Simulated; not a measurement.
Reactions of `SC=[CH][GeH3]`.

Calculated with an electronic-structure code (gas phase, PBE0-D4/def2-TZVP geometries, no zero-point term in ΔE). CCSD(T)/CBS is the MP2 limit (def2-TZVPP, def2-QZVPP) plus CCSD(T) − MP2 in def2-TZVPP, frozen cores. This one scheme is used for every species, atoms too. For atomizations the MP2-based limit and the directly extrapolated one differ by several kJ/mol either way, and by 10 to 25 for some Ge, Se and Sn compounds, so smaller differences from it don't rank the levels. Double bonds are as drawn, so ΔE can hold a change between cis and trans. Functionals use def2-TZVPP. No spin–orbit coupling; open shells (•) take unrestricted orbitals. Spin–orbit coupling would lower the free atoms: a little for C, S; clearly for Ge. For Ge outer-core shells are correlated without core-valence functions, so the limit isn't a true one: a few kJ/mol of doubt a bond, and 10 to 20 or more in all where bonds break to atoms. Scalar relativity is left out up to krypton. One conformer a species, not always the lowest.

| reaction | CCSD(T)/CBS(def2) (eV) |
| --- | --- |
| `S/C=[CH]\[GeH3]` → 2 C• + Ge• + 6 H• + S• | 34.89 |
| `S/C=[CH]\[GeH3]` + `OC(O)O` → `OC(O)[O][GeH3]` + `C=CS` | -0.37 |
| `S/C=[CH]\[GeH3]` → `C[CH]1[S][GeH2]1` | -0.74 |
| `S/C=[CH]\[GeH3]` + `C[BH][AlH][F]` → `C[B]([GeH3])[AlH][F]` + `C=CS` | -0.13 |
| `S/C=[CH]\[GeH3]` + H₂ → `C=CS` + GeH₄ | ? |
| `S/C=[CH]\[GeH3]` → `C[CH2][Ge][SH]` | ? |

**Question.** Fill in the missing values. (Estimate.)

**Answer.** The calculation gave: `S/C=[CH]\[GeH3]` + H₂ → `C=CS` + GeH₄: -0.30 eV; `S/C=[CH]\[GeH3]` → `C[CH2][Ge][SH]`: -1.38 eV.

Largest T1 diagnostic: 0.013, for `C[CH2][Ge][SH]`.

Wall-clock times of runs on species here (2 to 12 atoms): PBE0-D4/def2-TZVPP single point (10 runs), 0.05 to 6 s each; PBE0-D4/def2-TZVP relaxation (10 runs), 0.15 to 54 s each; CCSD(T)/def2-QZVPP single point (3 runs), 0.15 s to 5.6 min each; PBE0-D4/def2-TZVP vibrational analysis (8 runs), 0.15 s to 4.2 min each. They ran on 2 to 4 threads of various Arm Neoverse and Intel Xeon processors (where recorded). Some hosts were shared with other jobs. The program was a development build.
